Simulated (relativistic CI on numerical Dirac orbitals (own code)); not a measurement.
Level scheme of Og LXXXIII

Method of calculation: Dirac-Coulomb-Breit CI, orbitals from a KLI potential per configuration, QED by a radiative potential, unscaled Slater integrals (own radial code, finite nucleus).

Configurations in the expansion (outside the closed core [Ar] 3d10): 4s²4p⁶, 4s²4p⁵4d, 4s²4p⁵4f, 4s4p⁶4d, 4s4p⁶4f, 4s²4p⁵5s, 4p⁶4d², 4p⁵4d³, 4p⁵4d²4f, 4p⁵4d²5s, 4p⁶4f², 4p⁵4d4f², 4p⁵4f³, 4p⁵4f²5s. Double excitations out of closed p, d and f shells are left out; levels of such configurations are missing from the list, as are those of other unlisted configurations, and high levels can miss mixing partners.

| No. | Configuration | Term | J | E (eV) | % | Landé g | jj configuration (%) |
| --- | --- | --- | --- | --- | --- | --- | --- |
| 1 | 4s²4p⁶ | ¹S | 0 | 0.00 | 100 |  | closed (100) |
| 2 | 4s²4p⁵4d | ³P° | 0 | 316.18 | 100 |  | 4p3/2^3 4d3/2 (100) |
| 3 | 4s²4p⁵4d | ³P° | 1 | 328.67 | 60 | 1.100 | 4p3/2^3 4d3/2 (99) |
| 4 | 4s²4p⁵4d | ³F° | 3 | 330.42 | 54 | 1.051 | 4p3/2^3 4d3/2 (100) |
| 5 | 4s²4p⁵4d | ³D° | 2 | 333.55 | 53 | 1.053 | 4p3/2^3 4d3/2 (100) |
| 6 | 4s²4p⁵4d | ³F° | 4 | 537.04 | 100 | 1.234 | 4p3/2^3 4d5/2 (100) |
| 7 | 4s²4p⁵4d | ¹D° | 2 | 542.02 | 47 | 1.194 | 4p3/2^3 4d5/2 (100) |
| 8 | 4s²4p⁵4d | ³D° | 3 | 552.03 | 71 | 1.222 | 4p3/2^3 4d5/2 (100) |
| 9 | 4s²4p⁵4d | ¹P° | 1 | 586.27 | 60 | 1.033 | 4p3/2^3 4d5/2 (99) |
| 10 | 4s²4p⁵4f | ³D | 1 | 911.28 | 100 | 0.486 | 4p3/2^3 4f5/2 (100) |
| 11 | 4s²4p⁵4f | ³G | 4 | 920.74 | 54 | 1.021 | 4p3/2^3 4f5/2 (100) |
| 12 | 4s²4p⁵4f | ³D | 2 | 923.00 | 50 | 0.916 | 4p3/2^3 4f5/2 (98) |
| 13 | 4s²4p⁵4f | ³F | 3 | 927.57 | 50 | 0.983 | 4p3/2^3 4f5/2 (100) |
| 14 | 4s²4p⁵4f | ³G | 5 | 985.86 | 100 | 1.185 | 4p3/2^3 4f7/2 (100) |
| 15 | 4s²4p⁵4f | ¹F | 3 | 992.50 | 44 | 1.127 | 4p3/2^3 4f7/2 (100) |
| 16 | 4s²4p⁵4f | ³F | 4 | 999.09 | 71 | 1.165 | 4p3/2^3 4f7/2 (100) |
| 17 | 4s²4p⁵4f | ¹D | 2 | 999.30 | 62 | 1.002 | 4p3/2^3 4f7/2 (98) |
| 18 | 4s²4p⁵4d | ³F° | 2 | 1612.09 | 74 | 0.748 | 4p1/2 4p3/2^4 4d3/2 (100) |
| 19 | 4s²4p⁵4d | ³D° | 1 | 1647.39 | 48 | 0.821 | 4p1/2 4p3/2^4 4d3/2 (100) |
| 20 | 4s²4p⁵4d | ³P° | 2 | 1827.82 | 47 | 1.273 | 4p1/2 4p3/2^4 4d5/2 (100) |
| 21 | 4s²4p⁵4d | ³F° | 3 | 1832.42 | 44 | 1.094 | 4p1/2 4p3/2^4 4d5/2 (100) |
| 22 | 4s4p⁶4d | ³D | 1 | 1869.60 | 100 | 0.484 | 4s 4d3/2 (100) |
| 23 | 4s4p⁶4d | ³D | 2 | 1877.20 | 65 | 1.089 | 4s 4d3/2 (100) |
| 24 | 4s4p⁶4d | ³D | 3 | 2081.25 | 99 | 1.315 | 4s 4d5/2 (99) |
| 25 | 4s4p⁶4d | ¹D | 2 | 2096.81 | 65 | 1.044 | 4s 4d5/2 (99) |
| 26 | 4s²4p⁵5s | ³P° | 2 | 2128.49 | 100 | 1.484 | 4p3/2^3 5s (100) |
| 27 | 4s²4p⁵5s | ¹P° | 1 | 2133.51 | 66 | 1.150 | 4p3/2^3 5s (100) |
| 28 | 4s²4p⁵4f | ³G | 3 | 2204.56 | 73 | 0.809 | 4p1/2 4p3/2^4 4f5/2 (100) |
| 29 | 4s²4p⁵4f | ³F | 2 | 2219.08 | 44 | 0.876 | 4p1/2 4p3/2^4 4f5/2 (99) |
| 30 | 4s²4p⁵4f | ³D | 3 | 2276.93 | 53 | 1.190 | 4p1/2 4p3/2^4 4f7/2 (99) |
| 31 | 4s²4p⁵4f | ³G | 4 | 2278.21 | 41 | 1.068 | 4p1/2 4p3/2^4 4f7/2 (100) |
| 32 | 4s4p⁶4f | ³F° | 2 | 2461.56 | 100 | 0.653 | 4s 4f5/2 (100) |
| 33 | 4s4p⁶4f | ³F° | 3 | 2465.77 | 65 | 1.038 | 4s 4f5/2 (99) |
| 34 | 4s4p⁶4f | ³F° | 4 | 2530.56 | 100 | 1.235 | 4s 4f7/2 (100) |
| 35 | 4s4p⁶4f | ¹F° | 3 | 2538.74 | 65 | 1.016 | 4s 4f7/2 (99) |
| 36 | 4s²4p⁵5s | ³P° | 0 | 3420.34 | 100 |  | 4p1/2 4p3/2^4 5s (100) |
| 37 | 4s²4p⁵5s | ³P° | 1 | 3422.26 | 66 | 1.313 | 4p1/2 4p3/2^4 5s (100) |
| 38 | 4p⁶4d² | ³F | 2 | 3751.65 | 69 | 0.775 | 4d3/2^2 (100) |
| 39 | 4p⁶4d² | ³P | 0 | 3770.29 | 63 |  | 4d3/2^2 (100) |
| 40 | 4p⁶4d² | ³F | 3 | 3962.90 | 100 | 1.068 | 4d3/2 4d5/2 (100) |
| 41 | 4p⁶4d² | ³P | 2 | 3970.83 | 50 | 1.155 | 4d3/2 4d5/2 (100) |
| 42 | 4p⁶4d² | ¹G | 4 | 3973.95 | 77 | 1.040 | 4d3/2 4d5/2 (100) |
| 43 | 4p⁶4d² | ³P | 1 | 3974.26 | 100 | 1.487 | 4d3/2 4d5/2 (100) |
| 44 | 4p⁵4d³ | ³D° | 2 | 4069.88 | 29 | 1.067 | 4p3/2^3 4d3/2^3 (99) |
| 45 | 4p⁵4d³ | ³P° | 1 | 4076.61 | 25 | 1.038 | 4p3/2^3 4d3/2^3 (99) |
| 46 | 4p⁵4d³ | ³P° | 0 | 4076.70 | 53 |  | 4p3/2^3 4d3/2^3 (100) |
| 47 | 4p⁵4d³ | ³F° | 3 | 4079.08 | 26 | 1.052 | 4p3/2^3 4d3/2^3 (100) |
| 48 | 4p⁶4d² | ³F | 4 | 4180.45 | 77 | 1.179 | 4d5/2^2 (100) |
| 49 | 4p⁶4d² | ¹D | 2 | 4187.49 | 48 | 1.189 | 4d5/2^2 (100) |
| 50 | 4p⁶4d² | ¹S | 0 | 4205.71 | 63 |  | 4d5/2^2 (100) |
| 51 | 4p⁵4d³ | ⁵F° | 3 | 4272.48 | 37 | 1.250 | 4p3/2^3 4d3/2^2 4d5/2 (100) |
| 52 | 4p⁵4d³ | ³P° | 2 | 4277.81 | 22 | 1.392 | 4p3/2^3 4d3/2^2 4d5/2 (100) |
| 53 | 4p⁵4d³ | ⁵G° | 4 | 4277.89 | 30 | 1.168 | 4p3/2^3 4d3/2^2 4d5/2 (100) |
| 54 | 4p⁵4d³ | ⁵D° | 1 | 4282.87 | 40 | 1.022 | 4p3/2^3 4d3/2^2 4d5/2 (100) |
| 55 | 4p⁵4d³ | ⁵D° | 2 | 4283.40 | 37 | 1.185 | 4p3/2^3 4d3/2^2 4d5/2 (99) |
| 56 | 4p⁵4d³ | ⁵D° | 0 | 4285.09 | 42 |  | 4p3/2^3 4d3/2^2 4d5/2 (99) |
| 57 | 4p⁵4d³ | ³H° | 6 | 4285.40 | 41 | 1.090 | 4p3/2^3 4d3/2^2 4d5/2 (100) |
| 58 | 4p⁵4d³ | ³G° | 5 | 4285.50 | 35 | 1.122 | 4p3/2^3 4d3/2^2 4d5/2 (100) |
| 59 | 4p⁵4d³ | ³G° | 3 | 4286.16 | 43 | 1.043 | 4p3/2^3 4d3/2^2 4d5/2 (100) |
| 60 | 4p⁵4d³ | ³F° | 4 | 4286.50 | 28 | 1.062 | 4p3/2^3 4d3/2^2 4d5/2 (100) |
| 61 | 4p⁵4d³ | ³G° | 4 | 4292.00 | 33 | 1.077 | 4p3/2^3 4d3/2^2 4d5/2 (100) |
| 62 | 4p⁵4d³ | ³D° | 2 | 4293.19 | 33 | 1.199 | 4p3/2^3 4d3/2^2 4d5/2 (99) |
| 63 | 4p⁵4d³ | ³S° | 1 | 4293.58 | 31 | 1.606 | 4p3/2^3 4d3/2^2 4d5/2 (100) |
| 64 | 4p⁵4d³ | ³G° | 3 | 4296.00 | 27 | 1.107 | 4p3/2^3 4d3/2^2 4d5/2 (99) |
| 65 | 4p⁵4d³ | ¹H° | 5 | 4299.96 | 33 | 1.054 | 4p3/2^3 4d3/2^2 4d5/2 (100) |
| 66 | 4p⁵4d³ | ³F° | 4 | 4307.66 | 45 | 1.181 | 4p3/2^3 4d3/2^2 4d5/2 (99) |
| 67 | 4p⁵4d³ | ³P° | 2 | 4311.20 | 32 | 1.201 | 4p3/2^3 4d3/2^2 4d5/2 (99) |
| 68 | 4p⁵4d³ | ³D° | 3 | 4319.83 | 47 | 1.216 | 4p3/2^3 4d3/2^2 4d5/2 (99) |
| 69 | 4p⁵4d³ | ³D° | 1 | 4329.66 | 46 | 0.708 | 4p3/2^3 4d3/2^2 4d5/2 (99) |
| 70 | 4p⁵4d³ | ³F° | 2 | 4331.30 | 53 | 0.825 | 4p3/2^3 4d3/2^2 4d5/2 (99) |

Energies count from the lowest computed level; ° marks odd parity. Filled j subshells are mostly left out of the jj labels.

The mean weight of the leading LS term, summed over parents, in these 70 levels is 59 %, and that of the leading jj configuration (from the same eigenvectors) 100 %, so jj coupling describes them better and the LS labels are nominal.

At this charge energies of transitions that change n are usually good to better than 1 %, and those within a shell (Δn = 0) to a few per cent.

LS names give the leading component of a level, which can be under half, so a name can repeat, a term be missing and a line seem to break the LS rules.

The calculation behind this needed 2.1 s of wall time on one thread of Intel Xeon Platinum 8375C (Ice Lake). The host was shared with other jobs.
